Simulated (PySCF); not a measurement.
Redox energetics: benzotrifluoride

Molecule: benzotrifluoride, `FC(F)(F)c1ccccc1` (C7H5F3). Atom numbers as in the mapped SMILES `[F:1][C:2]([F:3])([F:4])[c:5]1[cH:6][cH:7][cH:8][cH:9][cH:10]1`. These are map numbers, not IUPAC locants.

Computed at B3LYP-D3(BJ)/ma-def2-SVP // PBE0-D3(BJ)/ma-def2-SVP with PySCF (density fitting, grid level 2). The prefix ma- adds one diffuse s and one diffuse p function on all atoms but H. Zero-point and thermal terms (298.15 K, 1 bar) come from unscaled GFN2-xTB harmonic frequencies, with soft modes damped to free rotors in the entropy. These were taken at the GFN2-xTB minima.

Frontier levels of the parent: HOMO -7.70 eV, LUMO -1.32 eV.

Oxidation to the radical cation:
* Vertical ionisation energy (electronic): 9.85 eV
* Adiabatic ionisation energy (with zero-point energy): 9.53 eV
* Adiabatic, electronic part: 9.66 eV
* Vertical gap at the product's structure: 9.47 eV
* Inner reorganisation energy (four-point): 385 meV
* Relaxation of product / of parent: 194 / 191 meV
* ⟨S²⟩ of the product: 0.763
* Largest spin populations: C9 0.45, C6 0.44
* Largest changes of atomic charge: C9 0.18, C6 0.18
* Distances that move most (Å): C9–C10 1.394 → 1.431; C5–C6 1.397 → 1.432; C6–C7 1.392 → 1.426; C8–C9 1.394 → 1.426
* Potential in dichloromethane: 7.36 V absolute, 2.76 V against Fc+/Fc computed at 4.61 V (solvation -13 → -221 kJ/mol)
* Potential in DMSO: 7.14 V absolute, 2.70 V against Fc+/Fc computed at 4.44 V (solvation -15 → -244 kJ/mol)

Vertical electron affinity to the radical anion: -0.62 eV. This state was not relaxed. The value is negative, so the extra electron is not bound, and the number hangs on the basis.

Solvents are IEF-PCM continua (electrostatics only, gas-phase structures); absolute potentials refer to an electron at rest in vacuum. Fc+/Fc in dichloromethane, 4.61 V, is B3LYP-D3(BJ)/ma-def2-SVP on PBE0-D3(BJ)/def2-SVP structures with GFN2-xTB thermal terms (carried over from another solvent by the shift found with PBE0). Benchmark calculations put it near 5.0 V in acetonitrile and DMSO, so it is about 0.4 V low, and the value against it can read up to that much too high. Fc+/Fc in DMSO, 4.44 V, is B3LYP-D3(BJ)/ma-def2-SVP on PBE0-D3(BJ)/def2-SVP structures with GFN2-xTB thermal terms. Benchmark calculations put it near 5.0 V in acetonitrile and DMSO, so it is about 0.6 V low, and the value against it can read up to that much too high.

Measured values (NIST Chemistry WebBook, evaluated or the median of agreeing entries): vertical ionisation energy 9.86 eV (computed 9.85, difference -0.01); adiabatic ionisation energy 9.69 eV (computed 9.53, difference -0.16).

Note: ma-def2-SVP is a small basis, whose errors can reach tens of kJ/mol.

Differences come from unrounded values, so a last digit can differ from that of the printed terms.

Cost: the PySCF run behind this (15 atoms in its input) took 14 min on one thread of Arm Neoverse V2, with a peak memory of 0.54 GiB. The host was shared with other jobs, which can slow a run.
